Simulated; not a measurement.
Reactions of `[SiH3][SiH2][CH2][GaH2]`.

Calculated with an electronic-structure code (gas phase, PBE0-D4/def2-TZVP geometries, no zero-point term in ΔE). CCSD(T)/CBS adds triple-zeta CCSD(T) − MP2 to the extrapolated MP2 energy (def2 sets, frozen cores). This one scheme is used for every species. Double bonds are as drawn, so ΔE can hold a change between cis and trans. Functionals use def2-TZVPP. B3LYP here is the variant with VWN-RPA as its local correlation; programs differ in this. def2 core potentials past Kr. For Ga, Te outer-core shells are correlated without core-valence functions, which leaves a few kJ/mol of doubt a bond. Scalar relativity is left out up to krypton. Each species was taken in one conformer, which may not be the lowest. Close contacts that the SMILES don't draw, and that count in the energies: Ga···Cl 2.78 Å in `Cl[SiH2][CH2][GaH2]`.

```json
{"reaction": "`[SiH3][SiH2][CH2][GaH2]` + H₂Te → `[SiH3][SiH2][TeH]` + `[CH3][GaH2]`", "CCSD/CBS(def2) (kJ/mol)": "-54", "HF/CBS(def2) (kJ/mol)": "-55", "B3LYP-D4 (kJ/mol)": "-52", "ωB97X-V (kJ/mol)": "-52"}
{"reaction": "`[SiH3][SiH2][CH2][GaH2]` + H–F → `FC[SiH2][SiH3]` + `[GaH3]`", "CCSD/CBS(def2) (kJ/mol)": "127", "HF/CBS(def2) (kJ/mol)": "87", "B3LYP-D4 (kJ/mol)": "106", "ωB97X-V (kJ/mol)": "104"}
{"reaction": "`[SiH3][SiH2][CH2][GaH2]` + PH₃ → `[SiH3]P` + `[SiH3][CH2][GaH2]`", "CCSD/CBS(def2) (kJ/mol)": "-18", "HF/CBS(def2) (kJ/mol)": "-23", "B3LYP-D4 (kJ/mol)": "-15", "ωB97X-V (kJ/mol)": "-16"}
{"reaction": "`[SiH3][SiH2][CH2][GaH2]` + `C/C(O)=N\\[SiH3]` → `O/[C]([GaH2])=N/[SiH3]` + `CC[SiH2][SiH3]`", "CCSD/CBS(def2) (kJ/mol)": "36", "HF/CBS(def2) (kJ/mol)": "49", "B3LYP-D4 (kJ/mol)": "33", "ωB97X-V (kJ/mol)": "33"}
{"reaction": "`[SiH3][SiH2][CH2][GaH2]` + `CCN` → `[SiH3][CH2][GaH2]` + `CCN[SiH3]`", "CCSD/CBS(def2) (kJ/mol)": "-45", "HF/CBS(def2) (kJ/mol)": "-62", "B3LYP-D4 (kJ/mol)": "-43", "ωB97X-V (kJ/mol)": "-42"}
{"reaction": "`[SiH3][SiH2][CH2][GaH2]` + `N[SiH](F)F` → `N[Si](F)(F)[SiH3]` + `[SiH3][CH2][GaH2]`", "CCSD/CBS(def2) (kJ/mol)": "14", "HF/CBS(def2) (kJ/mol)": "12", "B3LYP-D4 (kJ/mol)": "11", "ωB97X-V (kJ/mol)": "10"}
{"reaction": "`[SiH3][SiH2][CH2][GaH2]` + `OCF` → `FCO[SiH2][SiH3]` + `[CH3][GaH2]`", "CCSD/CBS(def2) (kJ/mol)": "-64", "HF/CBS(def2) (kJ/mol)": "-83", "B3LYP-D4 (kJ/mol)": "-68", "ωB97X-V (kJ/mol)": "-67"}
{"reaction": "`[SiH3][SiH2][CH2][GaH2]` + `O[SiH2]S` → `[SiH3][SiH2]O[SiH2]S` + `[CH3][GaH2]`", "CCSD/CBS(def2) (kJ/mol)": "-88", "HF/CBS(def2) (kJ/mol)": "-108", "B3LYP-D4 (kJ/mol)": "-93", "ωB97X-V (kJ/mol)": "-89"}
{"reaction": "`[SiH3][SiH2][CH2][GaH2]` + `N=C(O)CO` → `OC/C(O)=N\\[SiH3]` + `[SiH3][CH2][GaH2]`", "CCSD/CBS(def2) (kJ/mol)": "-47", "HF/CBS(def2) (kJ/mol)": "-61", "B3LYP-D4 (kJ/mol)": "-48", "ωB97X-V (kJ/mol)": "-46"}
{"reaction": "`[SiH3][SiH2][CH2][GaH2]` + `[SiH3][SiH2]BCl` → `Cl[SiH2][CH2][GaH2]` + `[SiH3]B[SiH2][SiH3]`", "CCSD/CBS(def2) (kJ/mol)": "-6", "HF/CBS(def2) (kJ/mol)": "0", "B3LYP-D4 (kJ/mol)": "-2", "ωB97X-V (kJ/mol)": "-5"}
```

Task: Give the CCSD(T)/CBS values in the same order. (An estimate is asked.)

Result: the program gave: -54, 131, -17, 32, -43, 15, -62, -85, -46, -6 kJ/mol.

Largest T1 diagnostic: 0.015, for `[SiH3]B[SiH2][SiH3]`.

Wall-clock times of runs on species here (2 to 14 atoms): PBE0-D4/def2-TZVPP single point (26 runs), 0.15 to 10 s each on 2 to 4 threads, plus one NVIDIA H100 GPU for one of the runs; B3LYP-D4/def2-TZVPP single point (26 runs), 0.25 to 15 s each on 2 to 4 threads, plus one NVIDIA H100 GPU for one of the runs; wB97X-V/def2-TZVPP single point (26 runs), 0.4 to 18 s each on 2 to 4 threads, plus one NVIDIA H100 GPU for one of the runs; PBE0-D4/def2-TZVP relaxation (26 runs), 0.76 s to 2.1 min each on 2 to 4 threads, plus one NVIDIA H100 GPU for one of the runs; PBE0-D4/def2-TZVP vibrational analysis (16 runs), 1.2 s to 5 min each on 2 to 4 threads; CCSD(T)/def2-TZVPP single point (26 runs), 0.25 s to 16 min each on 2 to 4 threads, plus one NVIDIA H100 GPU for 2 of the runs. They ran on various AMD EPYC and Arm Neoverse processors (where recorded). Some hosts and some GPUs were shared with other jobs. The program was a development build.
